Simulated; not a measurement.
Reaction (formal exchange of groups at a Ga–Br bond): `[CH3][Ga]([SH])[Br]` + `CF` → `[CH3][Ga]([SH])[CH2]F` + HBr

Computed with an electronic-structure code on PBE0-D4/def2-TZVP structures; ΔE is electronic, products minus reactants. CCSD(T)/CBS is the MP2 limit (def2-TZVPP, def2-QZVPP) plus CCSD(T) − MP2 in def2-TZVPP, frozen cores. This one scheme is used for every species. Functionals use def2-TZVPP. B3LYP here is the variant with VWN-RPA as its local correlation; programs differ in this. For Br, Ga outer-core shells are correlated without core-valence functions, which leaves a few kJ/mol of doubt a bond. Scalar relativity is left out up to krypton. One conformer a species, not always the lowest.

```json
{"level": "PBE-D4", "ΔE (kJ/mol)": "158.7", "difference from CCSD(T)/CBS": "-7.4"}
{"level": "r2SCAN-D4", "ΔE (kJ/mol)": "167.9", "difference from CCSD(T)/CBS": "1.8"}
{"level": "PBE0-D4", "ΔE (kJ/mol)": "167.7", "difference from CCSD(T)/CBS": "1.6"}
{"level": "B3LYP-D4", "ΔE (kJ/mol)": "166.6", "difference from CCSD(T)/CBS": "0.5"}
{"level": "ωB97X-V", "ΔE (kJ/mol)": "165.9", "difference from CCSD(T)/CBS": "-0.2"}
{"level": "ωB97M-V", "ΔE (kJ/mol)": "164.8", "difference from CCSD(T)/CBS": "-1.3"}
{"level": "B2PLYP", "ΔE (kJ/mol)": "169.6", "difference from CCSD(T)/CBS": "3.5"}
{"level": "PBE", "ΔE (kJ/mol)": "159.0", "difference from CCSD(T)/CBS": "-7.1"}
{"level": "r2SCAN", "ΔE (kJ/mol)": "168.3", "difference from CCSD(T)/CBS": "2.2"}
{"level": "PBE0", "ΔE (kJ/mol)": "167.9", "difference from CCSD(T)/CBS": "1.8"}
{"level": "B3LYP", "ΔE (kJ/mol)": "166.6", "difference from CCSD(T)/CBS": "0.5"}
{"level": "HF/def2-TZVPP", "ΔE (kJ/mol)": "192.8", "difference from CCSD(T)/CBS": "26.7"}
{"level": "MP2/def2-TZVPP", "ΔE (kJ/mol)": "172.2", "difference from CCSD(T)/CBS": "6.1"}
{"level": "SCS-MP2/def2-TZVPP", "ΔE (kJ/mol)": "171.9", "difference from CCSD(T)/CBS": "5.8"}
{"level": "CCSD/def2-TZVPP", "ΔE (kJ/mol)": "167.8", "difference from CCSD(T)/CBS": "1.7"}
{"level": "CCSD(T)/def2-TZVPP", "ΔE (kJ/mol)": "165.9", "difference from CCSD(T)/CBS": "-0.2"}
{"level": "HF/def2-QZVPP", "ΔE (kJ/mol)": "191.8", "difference from CCSD(T)/CBS": "25.7"}
{"level": "MP2/def2-QZVPP", "ΔE (kJ/mol)": "171.9", "difference from CCSD(T)/CBS": "5.8"}
{"level": "SCS-MP2/def2-QZVPP", "ΔE (kJ/mol)": "171.7", "difference from CCSD(T)/CBS": "5.6"}
{"level": "HF/CBS(def2)", "ΔE (kJ/mol)": "191.7", "difference from CCSD(T)/CBS": "25.6"}
{"level": "MP2/CBS(def2)", "ΔE (kJ/mol)": "172.4", "difference from CCSD(T)/CBS": "6.3"}
{"level": "CCSD/CBS(def2)", "ΔE (kJ/mol)": "167.9", "difference from CCSD(T)/CBS": "1.8"}
{"level": "CCSD(T)/CBS", "ΔE (kJ/mol)": "166.1", "difference from CCSD(T)/CBS": "0"}
```

Largest T1 diagnostic among the species: 0.012.

In def2-TZVPP, CCSD(T) changes the Hartree–Fock value by −26.9 kJ/mol (the triples alone add −1.9 kJ/mol) and MP2 changes it by −20.6 kJ/mol. From PBE to PBE0 (25 % exact exchange), in def2-TZVPP and without D4, ΔE moves by +8.9 kJ/mol.

CCSD(T)/CBS has its own doubt, a few kJ/mol and more with outer-core shells, so smaller differences from it don't rank the levels.

Wall times of runs on species here (2 to 11 atoms): PBE-D4/def2-TZVPP single point (4 runs), 0.55 to 2.8 s each; r2SCAN-D4/def2-TZVPP single point (4 runs), 1.1 to 5.5 s each; B97M-V/def2-TZVPP single point (3 runs), 1.4 to 6 s each; PBE0-D4/def2-TZVP vibrational analysis (3 runs), 3.5 s to 1.8 min each; PBE0-D4/def2-TZVP relaxation (4 runs), 2.5 to 86 s each; CCSD(T)/def2-TZVPP single point (4 runs), 0.89 s to 4.8 min each. They ran on 2 to 4 threads of various AMD EPYC, Arm Neoverse and Intel Xeon processors (where recorded). Some hosts were shared, and the program was a development build.
